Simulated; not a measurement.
[Cr(NCSe)4]2- (CrC₄Se₄N₄²⁻). Charge -2, multiplicity 5. Geometry PBE-D4/def2-SVP; atoms count from 1.

```xyz
13

Cr   -0.0006    0.0078   -0.0062
N     0.3724   -1.7005    0.9411
C     0.5879   -2.7235    1.5152
Se    0.9095   -4.2506    2.3713
N    -0.3211    0.8981    1.7430
C    -0.5067    1.4189    2.7998
Se   -0.7834    2.1976    4.3764
N    -0.3933    1.7119   -0.9532
C    -0.6341    2.7312   -1.5238
Se   -0.9938    4.2527   -2.3751
N     0.3402   -0.8851   -1.7502
C     0.5528   -1.4260   -2.7917
Se    0.8702   -2.2326   -4.3465
```

Single mean-field runs in def2-TZVP are fitted with def2-universal-jkfit. A multiply charged anion in the gas phase is held together partly by the finite basis.

Question: Estimate the Mulliken populations from the PBE0/def2-TZVP orbitals of the program.

Answer: 
```json
{"atom": "Cr1", "charge (e)": "0.39", "spin (α − β)": "4.11", "d electrons": "4.62"}
{"atom": "N2", "charge (e)": "-0.14", "spin (α − β)": "-0.14", "d electrons": "–"}
{"atom": "C3", "charge (e)": "-0.06", "spin (α − β)": "0.08", "d electrons": "–"}
{"atom": "Se4", "charge (e)": "-0.39", "spin (α − β)": "0.04", "d electrons": "–"}
{"atom": "N5", "charge (e)": "-0.14", "spin (α − β)": "-0.14", "d electrons": "–"}
{"atom": "C6", "charge (e)": "-0.06", "spin (α − β)": "0.08", "d electrons": "–"}
{"atom": "Se7", "charge (e)": "-0.39", "spin (α − β)": "0.04", "d electrons": "–"}
{"atom": "N8", "charge (e)": "-0.14", "spin (α − β)": "-0.14", "d electrons": "–"}
{"atom": "C9", "charge (e)": "-0.06", "spin (α − β)": "0.08", "d electrons": "–"}
{"atom": "Se10", "charge (e)": "-0.39", "spin (α − β)": "0.04", "d electrons": "–"}
{"atom": "N11", "charge (e)": "-0.14", "spin (α − β)": "-0.14", "d electrons": "–"}
{"atom": "C12", "charge (e)": "-0.06", "spin (α − β)": "0.08", "d electrons": "–"}
{"atom": "Se13", "charge (e)": "-0.39", "spin (α − β)": "0.04", "d electrons": "–"}
```
Mulliken values depend strongly on the basis.

Question: Where does the spin sit?

Answer: Summed by element: Cr 4.11, N -0.55, C 0.31, Se 0.14, of 4 unpaired in all. Largest on single atoms: Cr1 4.11, N8 -0.14, N11 -0.14.

Question: And the Mayer bond orders between heavy atoms (over 0.3)?

Answer: Cr1–N2 0.61 (1.99 Å); Cr1–N5 0.61 (1.99 Å); Cr1–N8 0.61 (1.99 Å); Cr1–N11 0.61 (1.99 Å); N2–C3 2.49 (1.19 Å); C3–Se4 1.62 (1.78 Å); N5–C6 2.49 (1.19 Å); C6–Se7 1.62 (1.78 Å); N8–C9 2.49 (1.19 Å); C9–Se10 1.62 (1.78 Å); N11–C12 2.49 (1.19 Å); C12–Se13 1.62 (1.78 Å).
